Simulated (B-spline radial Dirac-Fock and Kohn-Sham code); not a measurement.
# Muonic X-ray lines of ²²⁶Ra

Nucleus: ²²⁶Ra, Fermi distribution (skin thickness 2.3 fm), rms radius 5.7211 fm (measured, Angeli and Marinova 2013).

Input file task.json (cfg lists n, l and occupation; rrms is the nuclear radius in fm):

```json
{"items": [{
  "Z": 88,
  "q": 0,
  "cfg": [[1, 0, 2], [2, 0, 2], [2, 1, 6], [3, 0, 2], [3, 1, 6], [3, 2, 10], [4, 0, 2], [4, 1, 6], [4, 2, 10], [4, 3, 14], [5, 0, 2], [5, 1, 6], [5, 2, 10], [6, 0, 2], [6, 1, 6], [7, 0, 2]],
  "A": 226,
  "rrms": 5.7211,
  "do": "muonic",
  "nuclei": [[226, 226.025408, 5.7211, "measured", "fermi"]]
}]}
```

Run with: `python xray2_run.py task.json out`

Calculated with an atomic code on a B-spline grid, using the Dirac equation of a negative muon with reduced mass in the field of a spherical finite nucleus, with the Uehling potential to all orders; nuclear polarisation, deformation, hyperfine structure, self-energy, higher-order vacuum polarisation, relativistic recoil and electron screening are left out. For strongly deformed nuclei the low levels mix with nuclear rotations, which this model lacks.

```csv
transition,energy (keV),"point nucleus, no QED (keV)"
2p3/2 → 1s1/2,6247,19060
2p1/2 → 1s1/2,6037,18300
3p3/2 → 1s1/2,9125,22140
3d5/2 → 2p3/2,2812,3144
3d3/2 → 2p1/2,2967,3847
4f7/2 → 3d5/2,1082,1078
4f5/2 → 3d3/2,1126,1126
5g9/2 → 4f7/2,497.7,495.2
6h11/2 → 5g9/2,269.0,268.0
```

The 2p fine-structure splitting is 210.7 keV, and 2s lies 1452 keV above 2p1/2.
